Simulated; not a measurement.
The numbers below are computed, except where a source is named.
Bk2+, 95 electrons, occupied as [Rn] 5f9 (the NIST ground configuration).

Code: a radial shooting solver on a logarithmic mesh with Libxc functionals. Model: scalar-relativistic Kohn-Sham, Slater X-alpha with alpha = 0.562, spin-polarised, spherical densities, point nucleus; open shells are filled with parallel spins first (spin-orbit coupling, left out, can overturn this in heavy ions).

Energy parts (eV):
part                   energy
total              -870021.63
kinetic            1050826.38
electron-nucleus  -2229156.56
Hartree             319614.30
exchange            -11305.76

Orbitals (lengths in bohr, moments of r in powers of bohr; <r^-3> diverges for s and p1/2; r(max) is where P^2 peaks):
\begin{tabular}{lrrrrrr}
orbital & occ. & eigenvalue (eV) & <r^4> & r(max) & <r^-3> & <r^2> \\ \hline
1s down & 1 & -132104.1 & 1.466e-07 & 0.007346 & - & 0.0002243 \\
1s up & 1 & -132104.1 & 1.466e-07 & 0.007346 & - & 0.0002243 \\
2s up & 1 & -25194.15 & 0.00001959 & 0.04442 & - & 0.003331 \\
2s down & 1 & -25194.12 & 0.00001958 & 0.04442 & - & 0.003331 \\
2p up & 3 & -20488.14 & 0.00001896 & 0.03862 & 59550 & 0.003077 \\
2p down & 3 & -20488.12 & 0.00001896 & 0.03862 & 59550 & 0.003076 \\
3s up & 1 & -6466.476 & 0.0006909 & 0.1263 & - & 0.02139 \\
3s down & 1 & -6465.992 & 0.0006909 & 0.1263 & - & 0.02139 \\
3p up & 3 & -5178.738 & 0.0008631 & 0.1306 & 14730 & 0.02349 \\
3p down & 3 & -5178.231 & 0.0008630 & 0.1306 & 14730 & 0.02349 \\
3d up & 5 & -4157.275 & 0.0006718 & 0.1070 & 1554 & 0.01966 \\
3d down & 5 & -4156.863 & 0.0006717 & 0.1070 & 1554 & 0.01965 \\
4s up & 1 & -1700.543 & 0.01364 & 0.2805 & - & 0.09773 \\
4s down & 1 & -1700.176 & 0.01364 & 0.2805 & - & 0.09773 \\
4p up & 3 & -1281.759 & 0.01958 & 0.3029 & 3978 & 0.1161 \\
4p down & 3 & -1281.417 & 0.01957 & 0.3029 & 3978 & 0.1161 \\
4d up & 5 & -894.1050 & 0.02427 & 0.3056 & 386.0 & 0.1260 \\
4d down & 5 & -893.7275 & 0.02424 & 0.3056 & 386.0 & 0.1259 \\
4f up & 7 & -494.3516 & 0.02581 & 0.2624 & 88.00 & 0.1215 \\
4f down & 7 & -493.8269 & 0.02574 & 0.2625 & 88.02 & 0.1214 \\
5s up & 1 & -394.6090 & 0.2298 & 0.5749 & - & 0.4054 \\
5s down & 1 & -392.9381 & 0.2285 & 0.5743 & - & 0.4043 \\
5p up & 3 & -261.7983 & 0.3892 & 0.6428 & 1002 & 0.5226 \\
5p down & 3 & -259.6892 & 0.3866 & 0.6419 & 1007 & 0.5208 \\
5d up & 5 & -131.7422 & 0.7741 & 0.7210 & 80.47 & 0.7162 \\
5d down & 5 & -129.2572 & 0.7705 & 0.7196 & 81.02 & 0.7138 \\
6s up & 1 & -66.5366 & 5.674 & 1.213 & - & 1.981 \\
6s down & 1 & -64.0939 & 5.846 & 1.216 & - & 2.006 \\
6p up & 3 & -35.8468 & 15.56 & 1.475 & 150.2 & 3.202 \\
6p down & 3 & -33.9907 & 16.62 & 1.486 & 144.3 & 3.296 \\
5f up & 7 & -15.2994 & 9.119 & 0.9084 & 8.557 & 1.959 \\
5f down & 2 & -12.8655 & 11.87 & 0.9077 & 8.304 & 2.139 \\
\end{tabular}

The highest occupied level is 5f down at -12.866 eV. The density falls to 0.001 e/bohr^3 at r = 3.71 bohr. For comparison, the ionisation energy in NIST's Atomic Spectra Database is 21.6 eV (semi-empirical). In exact Kohn-Sham theory the highest level is minus the ionisation energy, but local and semilocal functionals leave it too shallow, through self-interaction and a potential that decays too fast; potentials with the right tail come closer. Summed over all electrons, <r^2> = 56.81 bohr^2, which gives a Langevin (diamagnetic) susceptibility term of -45 x 10^-6 cm^3/mol.

Run time: the run behind this took 0.36 s of wall time on one thread (processor not recorded).
